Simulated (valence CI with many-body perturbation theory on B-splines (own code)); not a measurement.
**E1 line list for Rg IX**

Method: configuration interaction combined with many-body perturbation theory (CI+MBPT): three valence electrons over a frozen Dirac-Fock core [Rn] 5f14, radial functions for each j: 9 s, 9 p, 10 d, 8 f, 5 g, 3 h, 1 i, with the one-electron correlation potential Σ1, the two-electron term Σ2, the three-electron term Σ3, Breit, model QED; selected CI, second order for the rest, scaled by the run's own slope (own B-spline code, finite nucleus).

No measured spectrum was set against this ion. As an estimate, terms of the open shell hold to 2 to 4 % of their energy, and close levels can change places; different configurations can be misplaced against each other by 1,000 to 8,000 cm⁻¹. Core correlation moves these levels by up to 16000 cm⁻¹, and in measured spectra 5 to 20 % of such shifts remained as error; rates that hang on mixing are uncertain with them. The list stops below the first excitations out of the core. The start configuration was taken from a lighter ion of the sequence.

Lines 101 to 150 of 203 in falling wavelength, among levels below 295860 cm⁻¹, chosen from the strongest by gf and those to the six lowest levels. Wavelengths and rates use the calculated energies, so an error of 2000 cm⁻¹ moves a line at 67.90 nm by 1.4 % and its rate by three times that or more. Electric multipoles are in the length gauge, E1 and E2 with the static RPA response of the core. Weak lines are less certain than strong ones. Lines between different terms over intervals too small for the method are left out, as are lines whose strength nearly cancels. The highest levels of a list are the least certain.

Levels are named by their leading jj configuration (3d3/2^4 stands for four electrons in 3d with j = 3/2), which in mixed levels can hold well under half, so a name can repeat and another be missing. Letters in brackets count levels of one name in rising energy.

```csv
λ vac (nm),Upper,Lower,A (s⁻¹),log gf,Branch %
67.90,(6d5/2^2 7p1/2) J=7/2,(6d3/2 6d5/2 7s) J=7/2 [a],4.83e+07,-1.57,0.4
67.80,(6d3/2 6d5/2 7p1/2) J=7/2 [b],(6d3/2^2 7s) J=5/2,1.49e+07,-2.09,0.1
67.67,(6d3/2 6d5/2 7p1/2) J=1/2,(6d3/2^2 7s) J=3/2,3.31e+07,-2.34,0.3
67.41,(6d3/2 6d5/2 7p1/2) J=3/2 [b],(6d3/2^2 7s) J=5/2,4.84e+06,-2.88,0.0
66.71,(6d5/2^2 7p1/2) J=9/2,(6d3/2 6d5/2 7s) J=7/2 [a],1.36e+08,-1.04,1.1
66.50,(6d3/2 6d5/2 7p1/2) J=5/2 [b],(6d3/2^2 7s) J=3/2,7.22e+07,-1.54,0.5
65.94,(6d3/2 6d5/2 7p1/2) J=3/2 [b],(6d5/2^3) J=3/2,9.73e+06,-2.60,0.1
64.87,(6d3/2 6d5/2 7p1/2) J=5/2 [a],(6d3/2 6d5/2^2) J=3/2 [b],9.72e+06,-2.43,0.1
64.63,(6d3/2 6d5/2 7p1/2) J=3/2 [b],(6d3/2^2 7s) J=3/2,1.83e+07,-2.34,0.1
63.76,(6d3/2^2 7p1/2) J=5/2,(6d3/2^2 6d5/2) J=5/2 [b],2.15e+07,-2.10,0.6
62.63,(6d3/2 6d5/2 7p1/2) J=9/2,(6d5/2^3) J=9/2,4.46e+07,-1.58,0.5
61.31,(6d3/2 6d5/2 7p1/2) J=1/2,(6d3/2 6d5/2^2) J=3/2 [b],7.39e+07,-2.08,0.7
60.97,(6d3/2 6d5/2 7p1/2) J=7/2 [b],(6d5/2^3) J=9/2,2.30e+07,-1.99,0.2
60.76,(6d3/2^2 7p1/2) J=1/2,(6d3/2 6d5/2^2) J=1/2,1.25e+08,-1.86,1.2
60.34,(6d3/2 6d5/2 7p1/2) J=5/2 [b],(6d3/2 6d5/2^2) J=3/2 [b],1.70e+07,-2.25,0.1
60.02,(6d3/2^2 7p1/2) J=3/2,(6d3/2^2 6d5/2) J=5/2 [b],1.29e+07,-2.55,0.1
60.02,(6d3/2 6d5/2 7p1/2) J=7/2 [a],(6d3/2 6d5/2^2) J=7/2 [b],4.11e+07,-1.75,0.6
59.69,(6d3/2 6d5/2 7p1/2) J=5/2 [a],(6d3/2 6d5/2^2) J=7/2 [b],3.17e+07,-1.99,0.3
59.15,(6d5/2^2 7p1/2) J=7/2,(6d5/2^3) J=5/2,4.72e+06,-2.70,0.0
58.80,(6d3/2 6d5/2 7p1/2) J=3/2 [b],(6d3/2 6d5/2^2) J=3/2 [b],2.16e+07,-2.35,0.2
58.78,(6d3/2 6d5/2 7p1/2) J=5/2 [a],(6d3/2 6d5/2^2) J=5/2 [b],2.18e+07,-2.17,0.2
57.73,(6d3/2 6d5/2 7p1/2) J=7/2 [a],(6d3/2 6d5/2^2) J=5/2 [a],2.59e+07,-1.98,0.4
56.68,(6d3/2^2 7p1/2) J=5/2,(6d3/2^2 6d5/2) J=7/2,1.54e+07,-2.35,0.5
56.56,(6d3/2 6d5/2 7p1/2) J=3/2 [a],(6d3/2 6d5/2^2) J=5/2 [b],4.68e+07,-2.05,0.5
56.10,(6d3/2 6d5/2 7p1/2) J=9/2,(6d3/2 6d5/2^2) J=7/2 [b],9.66e+07,-1.34,1.2
55.83,(6d3/2 6d5/2 7p1/2) J=5/2 [b],(6d3/2 6d5/2^2) J=7/2 [b],1.94e+07,-2.27,0.1
55.67,(6d3/2^2 7p1/2) J=5/2,(6d3/2^2 6d5/2) J=3/2,3.78e+07,-1.98,1.1
55.30,(6d3/2 6d5/2 7p1/2) J=3/2 [a],(6d3/2 6d5/2^2) J=5/2 [a],7.57e+07,-1.86,0.8
54.76,(6d3/2 6d5/2 7p1/2) J=7/2 [b],(6d3/2 6d5/2^2) J=7/2 [b],4.48e+07,-1.79,0.3
54.66,(6d3/2 6d5/2 7p1/2) J=7/2 [a],(6d3/2 6d5/2^2) J=9/2,2.29e+07,-2.09,0.3
53.98,(6d3/2^2 7p1/2) J=3/2,(6d3/2^2 6d5/2) J=1/2,3.37e+07,-2.23,0.3
53.98,(6d3/2^2 7p1/2) J=5/2,(6d3/2^2 6d5/2) J=5/2 [a],4.42e+06,-2.94,0.1
53.93,(6d3/2 6d5/2 7p1/2) J=9/2,(6d3/2 6d5/2^2) J=11/2,7.95e+07,-1.46,1.0
53.84,(6d3/2 6d5/2 7p1/2) J=5/2 [b],(6d3/2 6d5/2^2) J=5/2 [a],1.04e+08,-1.57,0.8
53.75,(6d3/2 6d5/2 7p1/2) J=3/2 [b],(6d3/2 6d5/2^2) J=5/2 [b],8.33e+06,-2.84,0.1
53.72,(6d3/2 6d5/2 7p1/2) J=3/2 [a],(6d3/2 6d5/2^2) J=1/2,6.97e+07,-1.92,0.7
53.56,(6d3/2 6d5/2 7p1/2) J=7/2 [a],(6d3/2 6d5/2^2) J=7/2 [a],3.34e+07,-1.94,0.5
53.29,(6d3/2 6d5/2 7p1/2) J=5/2 [a],(6d3/2 6d5/2^2) J=7/2 [a],6.07e+06,-2.81,0.1
53.07,(6d3/2 6d5/2 7p1/2) J=1/2,(6d3/2 6d5/2^2) J=1/2,5.95e+07,-2.30,0.6
52.85,(6d3/2 6d5/2 7p1/2) J=7/2 [b],(6d3/2 6d5/2^2) J=5/2 [a],3.75e+07,-1.90,0.3
52.80,(6d3/2^2 7p1/2) J=3/2,(6d3/2^2 6d5/2) J=3/2,4.64e+07,-2.11,0.4
52.61,(6d3/2 6d5/2 7p1/2) J=3/2 [b],(6d3/2 6d5/2^2) J=5/2 [a],3.30e+08,-1.26,2.5
52.44,(6d5/2^2 7p1/2) J=7/2,(6d5/2^3) J=9/2,1.20e+08,-1.40,0.9
52.14,(6d3/2 6d5/2 7p1/2) J=5/2 [b],(6d3/2 6d5/2^2) J=3/2 [a],6.39e+07,-1.81,0.5
51.73,(6d5/2^2 7p1/2) J=9/2,(6d5/2^3) J=9/2,4.30e+06,-2.76,0.0
51.28,(6d3/2^2 7p1/2) J=3/2,(6d3/2^2 6d5/2) J=5/2 [a],5.27e+05,-4.08,0.0
51.25,(6d3/2 6d5/2 7p1/2) J=5/2 [a],(6d3/2^2 6d5/2) J=5/2 [b],1.28e+08,-1.52,1.3
51.18,(6d3/2 6d5/2 7p1/2) J=3/2 [b],(6d3/2 6d5/2^2) J=1/2,6.02e+07,-2.02,0.5
50.98,(6d3/2 6d5/2 7p1/2) J=3/2 [b],(6d3/2 6d5/2^2) J=3/2 [a],1.56e+07,-2.61,0.1
50.42,(6d3/2 6d5/2 7p1/2) J=9/2,(6d3/2 6d5/2^2) J=7/2 [a],1.09e+07,-2.38,0.1
```

Q: How does gf follow from A for the line at 60.97 nm?

A: gf = 1.4992 × (2J+1)_upper × A / σ², with σ = 164021 cm⁻¹ and 2J+1 = 8: gf = 0.0103.

Time and hardware: the calculation behind this took 2.9 min of wall time on one thread of Intel Xeon at 2.3 GHz. The host was shared with other jobs.
